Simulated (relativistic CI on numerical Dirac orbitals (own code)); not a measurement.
Level scheme of Lr⁹⁷⁺

Calculated at this level of theory: Dirac-Coulomb-Breit CI, orbitals from a KLI potential per configuration, model QED, unscaled Slater integrals (own radial code, finite nucleus).

Configurations in the expansion (outside the closed core 1s2): 2s2 2p2, 2s 2p3, 2p4, 2s2 2p 3s, 2s2 2p 3p, 2s2 2p 3d, 2p3 3s, 2p3 3p, 2p3 3d, 2s 2p2 3s, 2s 2p2 3p, 2s 2p2 3d, 2s2 2p 4s, 2s2 2p 4p, 2s2 2p 4d, 2s2 2p 4f. Levels of other configurations are missing.

The lowest level is 2s2 2p2 3P_0, with 67 % of that term; Hund's rules for 2s2 2p2 give 3P with J = 0, in agreement.

| No. | Configuration | Term | J | E (eV) | % | Landé g | Lifetime (s) |
| --- | --- | --- | --- | --- | --- | --- | --- |
| 1 | 2s2 2p2 | 3P | 0 | 0.0 | 67 |  |  |
| 2 | 2s2 2p2 | 3P | 1 | 7099.3 | 100 | 1.437 | 5.20e-13 |
| 3 | 2s2 2p2 | 1D | 2 | 7112.4 | 66 | 1.086 | 2.15e-11 |
| 4 | 2s 2p3 | 3P° | 2 | 7635.7 | 50 | 1.427 | 1.17e-11 |
| 5 | 2s 2p3 | 1P° | 1 | 7780.3 | 32 | 1.097 | 2.24e-15 |
| 6 | 2s2 2p2 | 3P | 2 | 14295.9 | 66 | 1.258 | 1.60e-13 |
| 7 | 2s2 2p2 | 1S | 0 | 14401.2 | 67 |  | 1.54e-13 |
| 8 | 2s 2p3 | 5S° | 2 | 14706.6 | 51 | 1.512 | 8.89e-15 |
| 9 | 2s 2p3 | 3D° | 3 | 14749.3 | 100 | 1.248 | 9.43e-15 |
| 10 | 2s 2p3 | 3P° | 0 | 14878.8 | 100 |  | 2.90e-15 |
| 11 | 2s 2p3 | 3S° | 1 | 14913.0 | 54 | 1.277 | 1.47e-15 |
| 12 | 2s 2p3 | 1D° | 2 | 14913.5 | 74 | 1.002 | 1.49e-15 |
| 13 | 2s 2p3 | 3P° | 1 | 14921.3 | 65 | 1.225 | 2.76e-15 |
| 14 | 2p4 | 3P | 2 | 15480.7 | 67 | 1.263 | 1.52e-15 |
| 15 | 2p4 | 1S | 0 | 15587.9 | 66 |  | 1.45e-15 |
| 16 | 2s 2p3 | 3P° | 2 | 22007.5 | 50 | 1.409 | 2.96e-15 |
| 17 | 2s 2p3 | 1P° | 1 | 22151.4 | 34 | 1.109 | 1.24e-15 |
| 18 | 2p4 | 3P | 1 | 22637.0 | 100 | 1.437 | 9.84e-16 |
| 19 | 2p4 | 1D | 2 | 22650.3 | 67 | 1.082 | 9.96e-16 |
| 20 | 2s2 2p 3s | 3P° | 0 | 23918.3 | 100 |  | 7.07e-16 |
| 21 | 2s2 2p 3s | 3P° | 1 | 23921.0 | 67 | 1.255 | 6.11e-16 |
| 22 | 2s2 2p 3p | 3D | 1 | 24063.9 | 74 | 0.587 | 4.34e-14 |
| 23 | 2s2 2p 3p | 3P | 0 | 24163.3 | 66 |  | 2.24e-14 |
| 24 | 2s 2p2 3s | 5P | 1 | 24426.3 | 38 | 1.933 | 7.03e-16 |
| 25 | 2s 2p2 3s | 3P | 0 | 24501.5 | 66 |  | 7.33e-16 |
| 26 | 2s 2p2 3p | 3P° | 1 | 24589.9 | 33 | 1.266 | 3.94e-16 |
| 27 | 2s 2p2 3p | 3P° | 0 | 24595.5 | 54 |  | 3.58e-14 |
| 28 | 2s2 2p 3p | 3D | 2 | 26204.3 | 51 | 1.115 | 1.28e-14 |
| 29 | 2s2 2p 3p | 3P | 1 | 26206.8 | 50 | 1.488 | 1.46e-14 |
| 30 | 2s2 2p 3d | 3F° | 2 | 26298.1 | 75 | 0.714 | 9.39e-16 |
| 31 | 2s2 2p 3d | 3D° | 1 | 26326.4 | 50 | 0.821 | 1.02e-16 |
| 32 | 2s 2p2 3p | 3P° | 2 | 26711.6 | 36 | 1.444 | 2.69e-15 |
| 33 | 2s 2p2 3p | 3D° | 1 | 26727.8 | 29 | 1.148 | 6.57e-16 |
| 34 | 2s2 2p 3d | 3F° | 3 | 26781.0 | 45 | 1.068 | 1.66e-16 |
| 35 | 2s2 2p 3d | 3P° | 2 | 26782.9 | 46 | 1.283 | 1.72e-16 |
| 36 | 2s 2p2 3d | 3D | 1 | 26811.1 | 49 | 0.481 | 9.78e-16 |
| 37 | 2s 2p2 3d | 3D | 2 | 26814.4 | 30 | 1.058 | 8.61e-16 |
| 38 | 2s 2p2 3d | 3D | 3 | 27279.6 | 40 | 1.294 | 1.65e-16 |
| 39 | 2s 2p2 3d | 3D | 2 | 27302.9 | 27 | 1.043 | 1.63e-16 |
| 40 | 2p4 | 3P | 0 | 29908.4 | 66 |  | 7.38e-16 |
| 41 | 2s2 2p 3s | 3P° | 2 | 31149.2 | 99 | 1.434 | 9.82e-16 |
| 42 | 2s2 2p 3s | 1P° | 1 | 31164.4 | 66 | 1.086 | 5.08e-16 |
| 43 | 2s2 2p 3p | 3D | 2 | 31332.6 | 48 | 1.104 | 1.98e-14 |
| 44 | 2s2 2p 3p | 3P | 1 | 31333.5 | 49 | 1.417 | 1.82e-14 |
| 45 | 2s 2p2 3s | 5P | 2 | 31504.7 | 83 | 1.680 | 1.17e-15 |

Energies count from the lowest computed level; ° marks odd parity; lifetimes are radiative, by E1, M1, E2, M2 decay to levels of this space only.

The mean weight of the leading LS term, summed over parents, in these 45 levels is 60 %, and that of the leading jj configuration (from the same eigenvectors) 99 %, so jj coupling describes them better and the LS labels are nominal.

At this charge energies of transitions that change n are usually good to better than 1 %, and those within a shell (Δn = 0) to a few per cent.

LS names give the leading component of a level, which can be under half, so a name can repeat, a term be missing and a line seem to break the LS rules.

Time and hardware: the run behind this took 1.1 s (wall time) on one thread (processor not recorded).
